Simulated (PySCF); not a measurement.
**Cost of excited-state runs on `[CH3][Al]([CH3])([CH3])<-[AsH3]`, C$_{3}$H$_{12}$AlAs**

Cartesian coordinates in Å; atom numbers follow the order of the lines, from 1:
```xyz
17

Al   -0.004    0.002   -0.826
As   -0.055   -0.039    2.057
H     0.734    0.978    2.815
H     0.512   -1.116    2.927
H    -1.187    0.133    3.023
C     1.993    0.006   -0.826
H     2.465   -0.116   -1.806
H     2.387   -0.805   -0.198
H     2.392    0.942   -0.412
C    -0.998    1.733   -0.833
H    -1.101    2.228   -1.803
H    -0.508    2.461   -0.172
H    -2.018    1.602   -0.449
C    -0.996   -1.728   -0.887
H    -1.895   -1.673   -0.257
H    -0.383   -2.545   -0.482
H    -1.336   -2.064   -1.871
```

PySCF with density fitting, on 1 thread of an Arm Neoverse V2, shared host. Command: `OMP_NUM_THREADS=1 python excited_run.py task.json out`

(1) How long does each of these runs take, and how much memory?
- magnetisability and related constants, PBE0/def2-SVP; writes grids
- magnetisability and related constants, wB97X-D/def2-SVP; usual settings

## Answers

(1) 
```
                                  run             level  basis functions  wall time  peak memory (GiB)
magnetisability and related constants     PBE0/def2-SVP              152       25 s               0.77
magnetisability and related constants  wB97X-D/def2-SVP              152       27 s               0.78
```
Times from a shared host are rough.
